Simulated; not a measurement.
Program: an electronic-structure code. Geometries: PBE0-D4/def2-TZVP. ΔE: electronic, gas phase. CBS: MP2 limit from def2 TZ/QZ plus the TZ coupled-cluster correction, frozen cores. Functionals use def2-TZVPP. Scalar relativity is left out up to krypton. Each species was taken in one conformer, which may not be the lowest.

Reaction (redistribution): `FBC[SiH3]` + `C[O][Zn][F]` → `COBF` + `[F][Zn][CH2][SiH3]`

Problem. Is it downhill or uphill in electronic energy at CCSD(T)/CBS, and by how much? (Best estimate.)

Solution. The program gave: Downhill: ΔE = -115.5 kJ/mol.

Problem. What do these levels give: PBE0-D4, r2SCAN, PBE0, HF/def2-QZVPP, MP2/def2-QZVPP, CCSD/CBS(def2)? (Estimate.)

Solution. The calculation gave: PBE0-D4 -120.3, r2SCAN -118.6, PBE0 -120.3, HF/def2-QZVPP -108.8, MP2/def2-QZVPP -117.9, CCSD/CBS(def2) -113.9 kJ/mol.

Largest T1 diagnostic among the species: 0.017.

In def2-TZVPP, CCSD(T) changes the Hartree–Fock value by −5.9 kJ/mol (the triples alone add −1.5 kJ/mol) and MP2 by −8.4 kJ/mol.

Wall-clock times of runs on species here: PBE0-D4/def2-TZVP vibrational analysis (2 runs), 1.7 to 2.5 min each. They ran on 2 threads of Arm Neoverse V1 (where recorded). Some shared hosts; development build.
